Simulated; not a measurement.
Calculated with an electronic-structure code (gas phase, PBE0-D4/def2-TZVP geometries, no zero-point term in ΔE). CBS: MP2 limit from def2 TZ/QZ plus the TZ coupled-cluster correction, frozen cores. This one scheme is used for every species. Functionals use def2-TZVPP. HSE06 is defined as in plane-wave codes. Each species was taken in one conformer, which may not be the lowest.

Consider the silylene formation by 1,1-elimination: `C#C[SiH](F)OC` → `C#COC` + `F[SiH]`.

`C#C[SiH](F)OC`:

```xyz
11

C     1.532    0.113   -2.119
C     0.738   -0.390   -1.364
Si   -0.420   -1.173   -0.196
F    -1.868   -1.065   -0.852
O    -0.376   -0.426    1.237
C    -0.422    0.969    1.459
H     2.231    0.556   -2.791
H    -0.119   -2.592    0.035
H     0.236    1.504    0.768
H    -1.443    1.345    1.343
H    -0.090    1.159    2.480
```

`C#COC`:

Cartesian coordinates in Å:
```
C -1.793 -0.761 -0.744
C -0.751 -0.722 -0.151
O 0.367 -0.709 0.495
C 1.085 0.528 0.423
H -2.719 -0.810 -1.263
H 1.335 0.756 -0.615
H 1.991 0.384 1.007
H 0.484 1.335 0.848
```

`F[SiH]`:

```xyz
3

F    -1.019    0.253   -0.662
Si    0.505    0.453   -0.176
H     0.513   -0.706    0.838
```

Task: Is it downhill or uphill in electronic energy at CCSD(T)/CBS, and by how much? (An estimate is asked.)

Result: the program gave: Uphill: ΔE = +449.4 kJ/mol.

Task: What do these levels give: BLYP-D4, ωB97M-V, r2SCAN, r2SCAN0, HSE06, MP2/CBS(def2)? (Estimate.)

Result: The calculation gave: BLYP-D4 407.7, ωB97M-V 430.1, r2SCAN 450.2, r2SCAN0 456.0, HSE06 424.2, MP2/CBS(def2) 472.6 kJ/mol.

Largest T1 diagnostic among the species: 0.015.

From BLYP to BHLYP (50 % exact exchange), in def2-TZVPP and without D4, ΔE moves by +48.7 kJ/mol. Leaving LDA and LC-ωPBE aside and taking each functional with its dispersion term where it has one, the values, not all of them listed here, spread over 51.3 kJ/mol, from BLYP-D4 to r2SCAN0-D4. LDA lies +26.5 kJ/mol from PBE without D4. At CCSD(T), def2-SVP lies −45.4 kJ/mol from the extrapolated value and def2-TZVPP −8.5 kJ/mol.

Wall times of runs on species here (3 to 11 atoms): BLYP-D4/def2-TZVPP single point (3 runs), 0.4 to 2.6 s each; LC-wPBE/def2-TZVPP single point (2 runs), 3 to 5.5 s each; CCSD(T)/def2-SVP single point (3 runs), 0.2 to 8 s each; B97M-V/def2-TZVPP single point (3 runs), 1.2 to 11 s each; PBE0-D4/def2-TZVP relaxation (3 runs), 3 to 39 s each; CCSD(T)/def2-TZVPP single point (3 runs), 0.75 s to 4.5 min each. They ran on 2 to 4 threads of Arm Neoverse V1 (where recorded). Some hosts were shared with other jobs. The program was a development build.
